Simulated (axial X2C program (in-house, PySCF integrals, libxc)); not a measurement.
## Which molecule gave these maps?

PBE0 fields computed with an in-house all-electron X2C program for linear molecules (integrals from PySCF), non-relativistic (speed of light × 100, a model and not the real molecule), near the equilibrium distance, one atom at z = 0.

The maps cover the half plane through the axis: z from -2.4 to 4.8 Å along the bond, ρ from 0.15 to 2.25 Å away from it (steps of 0.3 Å, the bottom row nearest the axis).

log10 of the density in e/bohr³:

digits 0 to 9 span -5.68 to 2.16 evenly
```
2223333343333333332221100
2233344444443333333332210
2233344444444444444333211
2233445555544445554443321
2233455565554555555544322
2234456666655556665544332
2234566787665566666554332
2234567898765667876654432
```

Electron localisation function (collinear form, no current term, damped to 0 at low density):

digits 0 to 9 span 0.00 to 1.00 evenly
```
0012355665421000000000000
0012345665421011221100000
0001235665311134444210000
0000013554201356776531000
0000013565201578888753100
0000025555411688888864200
0000365353531784028875200
0002674777352771765885310
```

Axial spin density in 10⁻³ e/bohr³:

digits 0 to 9 span -7.80 to 7.80 evenly, values beyond are clipped
```
5555566666655555555555555
5555667888765555555445555
5555679999976555544444555
5555689999986555444444455
5555699999986554444444445
5555589999986544334444445
5555699908996533334444445
5555899999998534054444445
```

Task: Which molecule is it?
A. RfCl
B. BaBr⁺
C. PdSn
D. GeH⁻

Result: A. RfCl, with Rf at z = 0 and Cl at z = 2.438 Å, state M_S = 3/2, Λ = 0 (beyond evenly filled blocks: σα, δ+α, δ-α), basis Rf dyall-v2z [11s10p9d7f], Cl dyall-v2z [6s6p1d] (cores contracted in-house). Occupations by symmetry block were frozen at the best pattern of an incomplete PBE0 search. PBE0 can misorder states that lie within some tenths of an eV, so this need not be the ground state of the molecule. The nearest other spin-free determinant of the search, M_S = 3/2, Λ = 3, lies 0.31 eV up at the distance of the search.

Timing: the run behind this (2 atoms in its input) needed 9.5 s (wall time) on one thread of Arm Neoverse N1. The host was shared with other jobs.
